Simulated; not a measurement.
The numbers below are computed, except where a source is named.
Effect of the nuclear size on neutral meitnerium, [Rn] 5f14 6d7 7s2. Level of theory: Dirac Kohn-Sham, relativistic LDA (MacDonald-Vosko exchange, VWN5 correlation), spin-unpolarised, spherical densities, finite nucleus; open shells fill j = l - 1/2 first; Fermi nuclear charge, rms radius 6.02 fm (a radial shooting solver on a logarithmic mesh with Libxc functionals). The rms radius is varied about that value; shifts are against it.

rms radius (fm)  total energy shift (eV)  density at nucleus (e/bohr^3)  1s1/2 shift (meV)  2s1/2 shift (meV)  6s1/2 shift (meV)  6p1/2 shift (meV)  7s1/2 shift (meV)  6d5/2 shift (meV)  7p1/2 (empty) shift (meV)
4.9481                              -647                      3.096e+07            -233000             -47700               -217              -20.4              -19.9               9.05                       1.77
5.6825                              -206                      2.748e+07             -73900             -15100              -68.8              -6.53              -6.31               2.88                      0.560
6.0196                                 0                      2.615e+07              0.000              0.000              0.000              0.000              0.000              0.000                      0.000
6.5854                               349                       2.42e+07             125000              25700                117               11.1               10.7              -4.88                     -0.946
6.9045                               548                      2.323e+07             197000              40300                183               17.5               16.7              -7.66                      -1.48

Slopes of the eigenvalues against <r^2> in GHz/fm^2, as finite differences over the two radii next to the reference (eigenvalue slopes, not the field-shift constants of lines): 1s1/2 4350000, 2s1/2 891000, 6s1/2 4050, 6p1/2 386, 7s1/2 371, 6d5/2 -169, 7p1/2 (empty) -32.9.

Run times: 5 timed runs behind this took 0.24 to 0.26 s of wall time each (median 0.26 s), on one thread (processor not recorded).
